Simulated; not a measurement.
Reactions of GeH₅NO (`[NH2][GeH2][OH]`).

Isolated molecules relaxed with PBE0-D4/def2-TZVP; ΔE leaves out vibrations. CBS: MP2 limit from def2 TZ/QZ plus the TZ coupled-cluster correction, frozen cores. This one scheme is used for every species, atoms too. DFT in def2-TZVPP. No spin–orbit coupling; open shells (•) take unrestricted orbitals. Spin–orbit coupling would lower the free atoms: a little for F. Elements past krypton have def2 core potentials. For Ge, I outer-core shells are correlated without core-valence functions, so the limit isn't a true one: a few kJ/mol of doubt a bond, and 10 to 20 or more in all where bonds break to atoms. Scalar relativity is left out up to krypton. Each species was taken in one conformer, which may not be the lowest.

```tsv
reaction	CCSD(T)/CBS(def2) (eV)
`[NH2][GeH2][OH]` + `N=CO` → `N=[C](O)[GeH2][NH2]` + H₂O	?
`[NH2][GeH2][OH]` + `N[SiH2]S` → `N[SiH2][S][GeH2][NH2]` + H₂O	-0.41
`[NH2][GeH2][OH]` + `C[SiH](O)O` → `C[SiH](O)[O][GeH2][OH]` + NH₃	?
`[NH2][GeH2][OH]` + F• → `[NH][GeH2][OH]`• + H–F	-1.12
`[NH2][GeH2][OH]` + `O[SiH2]F` → `[OH][GeH2][SiH](O)F` + NH₃	0.13
`[NH2][GeH2][OH]` + H₂S → `[OH][GeH2][SH]` + NH₃	-0.48
`[NH2][GeH2][OH]` + H–F → `[OH][GeH2][F]` + NH₃	?
`[NH2][GeH2][OH]` + H₂O → `[OH][GeH2][OH]` + NH₃	-0.28
`[NH2][GeH2][OH]` + HI → `[OH][GeH2][I]` + NH₃	-0.85
```

(1) Fill in the missing values. (Estimate.)

Largest T1 diagnostic: 0.014, for `N=CO`.

Answers

(1) The program gave: `[NH2][GeH2][OH]` + `N=CO` → `N=[C](O)[GeH2][NH2]` + H₂O: +0.46 eV; `[NH2][GeH2][OH]` + `C[SiH](O)O` → `C[SiH](O)[O][GeH2][OH]` + NH₃: -0.56 eV; `[NH2][GeH2][OH]` + H–F → `[OH][GeH2][F]` + NH₃: -0.63 eV.

Wall times of runs on species here (2 to 14 atoms): PBE0-D4/def2-TZVPP single point (19 runs), 0.15 to 5.5 s each on 2 to 4 threads, plus one NVIDIA H100 GPU for 2 of the runs; PBE0-D4/def2-TZVP vibrational analysis (16 runs), 0.8 s to 2.5 min each on 2 to 4 threads. They ran on various AMD EPYC and Arm Neoverse processors (where recorded). Some hosts and some GPUs were shared, and the program was a development build.
